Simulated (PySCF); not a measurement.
Species: ethyldichloroborane, C2H5BCl2.
Geometry (PBE0-D3(BJ)/def2-SVP, Å), atoms numbered from 1 in this order:
```xyz
10
C2H5BCl2 angstrom
C     -1.224    0.190    0.244
C      0.029   -0.531   -0.234
B      1.391    0.221   -0.094
Cl     1.490    1.875    0.479
Cl     2.893   -0.584   -0.527
H     -1.157    0.445    1.313
H     -1.377    1.133   -0.301
H     -2.123   -0.428    0.104
H     -0.055   -0.806   -1.303
H      0.151   -1.506    0.274
```

Computed with TDDFT PBE0/def2-SVPD, vertical, gas phase, core orbitals frozen in the response (PySCF).

Transition dipole moments from the ground state, in atomic units and in the frame of the coordinates above (overall signs are arbitrary), for the states with f of 0.002 or more among the lowest 9:

```csv
state,E (hartree),μx,μy,μz
S3,0.2597,0.578,-0.531,-0.243
S4,0.2744,0.333,0.496,0.097
S5,0.2765,0.246,0.263,0.149
S6,0.2931,-0.228,-0.465,-0.140
S7,0.2942,-0.090,-0.081,-0.051
S8,0.2953,-0.363,0.243,0.120
S9,0.3057,0.358,0.174,0.020
```

(1) Work out the oscillator strengths.

(2) What angle do the transition dipoles of S5 and S9 make?

(3) How is the summed strength of these states shared among x, y and z?

(4) What peak molar absorption coefficient would the strongest computed level give as a lone Gaussian band 0.4 eV wide at half height?

Results:

(1) f = (2/3) ΔE |μ|² with ΔE in hartree (27.2114 eV).

```json
{"state": "S3", "|μ|² (au)": "0.675", "|μ| (D)": "2.09", "f": "0.117"}
{"state": "S4", "|μ|² (au)": "0.366", "|μ| (D)": "1.54", "f": "0.067"}
{"state": "S5", "|μ|² (au)": "0.152", "|μ| (D)": "0.99", "f": "0.028"}
{"state": "S6", "|μ|² (au)": "0.287", "|μ| (D)": "1.36", "f": "0.056"}
{"state": "S7", "|μ|² (au)": "0.017", "|μ| (D)": "0.33", "f": "0.003"}
{"state": "S8", "|μ|² (au)": "0.205", "|μ| (D)": "1.15", "f": "0.040"}
{"state": "S9", "|μ|² (au)": "0.159", "|μ| (D)": "1.01", "f": "0.032"}
```

(2) |cos θ| = |μa·μb| / (|μa| |μb|) = 0.88, so θ ≈ 28° (taken between 0 and 90°, since the signs are arbitrary).

(3) (2/3) Σ ΔE μα² gives 0.153 for x, 0.168 for y and 0.023 for z, 0.344 in all.

(4) ε(max) = 2.175×10⁸ f / FWHM, with the width in cm⁻¹. S3: 2.175×10⁸ × 0.1168 / 3226 ≈ 7900 L mol⁻¹ cm⁻¹.

All these states lie below the vertical ionisation energy of 10.99 eV (ΔSCF).

One conformer stands for the species.

The TDDFT PBE0/def2-SVPD run behind this (10 atoms in its input) took 81 s of wall time on one thread (processor not recorded).
